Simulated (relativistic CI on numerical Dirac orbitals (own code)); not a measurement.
## Energy levels of Fl⁵³⁺

Calculated at this level of theory: Dirac-Coulomb-Breit CI, orbitals from a KLI potential per configuration, QED by a radiative potential, unscaled Slater integrals (own radial code, finite nucleus).

CI space (outside the closed core [Kr]): 4d10 4f14 5s, 4d10 4f14 5p, 4d10 4f14 5d, 4d10 4f13 5s2, 4d10 4f14 5f, 4d10 4f14 5g, 4d10 4f12 5s 5p2, 4d10 4f13 5s 5p, 4d10 4f13 5p2, 4d10 4f12 5s2 5p, 4d10 4f12 5s 5d2, 4d9 4f14 5s2, 4d10 4f13 5p 5d, 4d10 4f14 6s, 4d10 4f13 5s 5d, 4d10 4f12 5s2 5d. Levels of other configurations are missing.

The lowest level is 4d10 4f14 5s 2S_1/2, with 100 % of that term; Hund's rules for 4d10 4f14 5s give 2S with J = 1/2, in agreement.

```csv
No.,Configuration,Term,J,E (eV),%,Landé g
1,4d10 4f14 5s,2S,1/2,0.000,100,1.993
2,4d10 4f14 5p,2P°,1/2,118.588,100,0.657
3,4d10 4f13 5s2,2F°,7/2,414.968,100,1.133
4,4d10 4f14 5p,2P°,3/2,434.747,100,1.328
5,4d10 4f13 5s2,2F°,5/2,456.604,100,0.846
6,4d10 4f13 5s 5p,4D,7/2,520.393,31,1.176
7,4d10 4f13 5s 5p,2G,9/2,528.744,42,1.178
8,4d10 4f13 5s 5p,2G,7/2,528.955,33,1.106
9,4d10 4f13 5s 5p,2D,5/2,529.269,40,1.080
10,4d10 4f13 5s 5p,4G,5/2,562.304,56,0.767
11,4d10 4f13 5s 5p,2G,7/2,570.642,42,0.983
12,4d10 4f13 5s 5p,2D,5/2,571.297,29,0.981
13,4d10 4f13 5s 5p,4F,3/2,571.668,46,0.654
14,4d10 4f14 5d,2D,3/2,612.293,100,0.793
15,4f13 5p2(1S),2F°,7/2,653.386,38,1.133
16,4d10 4f14 5d,2D,5/2,665.213,100,1.195
17,4f13 5p2(1S),2F°,5/2,695.801,42,0.846
18,4d10 4f13 5s 5p,4G,11/2,839.065,100,1.264
19,4d10 4f13 5s 5p,2D,3/2,841.358,74,0.863
20,4d10 4f13 5s 5p,4D,5/2,842.059,38,1.145
21,4d10 4f13 5s 5p,2F,7/2,843.190,35,1.221
22,4d10 4f13 5s 5p,4F,9/2,843.358,55,1.235
23,4d10 4f13 5s 5p,2D,5/2,853.479,66,1.108
24,4d10 4f13 5s 5p,2G,9/2,855.164,71,1.145
25,4d10 4f13 5s 5p,2F,7/2,857.988,67,1.116
26,4d10 4f13 5s 5p,4D,1/2,879.008,100,-0.018
27,4d10 4f14 5f,2F°,5/2,879.875,100,0.852
28,4d10 4f13 5s 5p,4D,3/2,881.436,64,0.952
29,4d10 4f13 5s 5p,2G,9/2,882.816,59,1.133
30,4d10 4f13 5s 5p,4F,5/2,884.382,48,1.060
31,4d10 4f13 5s 5p,4F,7/2,885.035,32,1.092
32,4d10 4f14 5f,2F°,7/2,894.976,100,1.138
33,4d10 4f13 5s 5p,2D,3/2,895.205,71,0.683
34,4d10 4f13 5s 5p,2G,7/2,897.192,68,0.953
35,4d10 4f13 5s 5p,2F,5/2,899.340,68,0.873
36,4f12(3H) 5p,4G°,11/2,948.125,55,1.181
37,4f12(3H) 5p,2I°,13/2,949.222,43,1.105
38,4f12(1G) 5p,2F°,7/2,950.599,32,1.186
39,4f12(3F) 5p,2G°,9/2,951.360,36,1.080
40,4f12(1D) 5p,2D°,3/2,959.575,35,1.166
41,4f12(1D) 5p,2F°,5/2,959.993,45,1.000
42,4f13 5p2(3P),4F°,9/2,963.989,54,1.240
43,4f13 5p2(3P),2F°,5/2,965.580,49,0.980
44,4f13 5p2(1D),2H°,11/2,966.073,65,1.141
45,4d9 4f14 5s2,2D,5/2,966.161,98,1.189
```

Energies count from the lowest computed level; ° marks odd parity. Percentages are summed over parent terms; the parents shown are those of the largest component, closed shells are left out there.

The mean weight of the leading LS term, summed over parents, in these 45 levels is 63 %, and that of the leading jj configuration (from the same eigenvectors) 100 %, so jj coupling describes them better and the LS labels are nominal.

At this charge energies of transitions that change n are usually good to better than 1 %, and those within a shell (Δn = 0) to a few per cent.

LS names give the leading component of a level, which can be under half, so a name can repeat, a term be missing and a line seem to break the LS rules.

Timing: the run behind this needed 2.5 s of wall time on one thread (processor not recorded).
